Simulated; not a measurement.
A geometry optimisation was started from the structure below. HfI4 (intended: SMILES [I][Hf]([I])([I])[I]), positions of Hf1 and I3 exchanged.

```xyz
5

Hf     0.8276     0.3961     2.6196
I      2.1866    -0.6457    -1.5802
I      0.0008    -0.0012     0.0006
I     -1.1764     2.3212    -0.9597
I     -1.8386    -2.0704    -0.0802
```
Charge 0, spin multiplicity 1.

**Question.** Describe the outcome of relaxing it with PBE-D3(BJ)/def2-TZVP with def2 ECPs, restricted.

**Answer.** After 21 energy evaluations the energy has fallen by 264.9 kcal/mol and the intended bonds are there. Against the start: No longer counted as bonds: I2–I3 (2.77 → 4.39 Å), I3–I4 (2.78 → 4.39 Å), I3–I5 (2.77 → 4.39 Å). Newly counted as bonds: Hf1–I2 (4.54 → 2.69 Å), Hf1–I4 (4.53 → 2.69 Å), Hf1–I5 (4.53 → 2.69 Å). The end point (Td): minimum.

Final geometry:
Bond lengths (Å): Hf1–I2 2.690, Hf1–I3 2.690, Hf1–I4 2.690, Hf1–I5 2.690; angles (°): I2–Hf1–I3 109.5, I2–Hf1–I4 109.5, I2–Hf1–I5 109.5, I3–Hf1–I4 109.5, I3–Hf1–I5 109.5, I4–Hf1–I5 109.5.

Spin–orbit coupling is left out, which matters for heavy atoms. Bonds are judged by distance (1.2 times the sum of covalent radii, 1.32 for bridging hydrogen, 1.5 where pieces are held stiffly; atoms across a flat four-ring of two O, N, S or halogen bridges, and doubly bridged s-block atoms, are not joined).
